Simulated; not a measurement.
Q: The mean radii <r> (bohr) of the occupied orbitals of an atom or ion are listed with their occupations. Calculated with a radial shooting solver on a logarithmic mesh with Libxc functionals: scalar-relativistic Kohn-Sham, BP86, spin-polarised, spherical densities, point nucleus.

orbital  occ.      <r>
1s down     1  0.01216
1s up       1  0.01216
2s up       1  0.05104
2s down     1  0.05104
2p up       3  0.04872
2p down     3  0.04872
3s up       1   0.1320
3s down     1   0.1320
3p up       3   0.1382
3p down     3   0.1382
3d up       5   0.1262
3d down     5   0.1262
4s up       1   0.2837
4s down     1   0.2837
4p up       3   0.3093
4p down     3   0.3093
4d up       5   0.3197
4d down     5   0.3197
4f up       7   0.3101
4f down     7   0.3100
5s up       1   0.5775
5s down     1   0.5769
5p up       3   0.6553
5p down     3   0.6546
5d up       5   0.7575
5d down     5   0.7567
6p up       3    1.538
6p down     3    1.546
5f up       7    1.069
5f down     4    1.077
6f up       2    4.816

Name the element and its charge. Open shells, if any, are filled with parallel spins first.

A: Z = 99, einsteinium, charge +2: Es2+ in [Xe] 4f14 5d10 5f11 6p6 6f2. The 1s radius gives Z: for a bare nucleus <r> = (2 gamma + 1)/(2Z) with gamma = sqrt(1 - (Z/c)^2), 0.01203 bohr for Z = 99, and screening makes it slightly larger (0.01216 here). The occupations add up to 97, and the charge is Z minus that.

Run time: the run behind this took 0.48 s of wall time on one thread of Arm Neoverse N1. The host was shared with other jobs, which can slow a run.
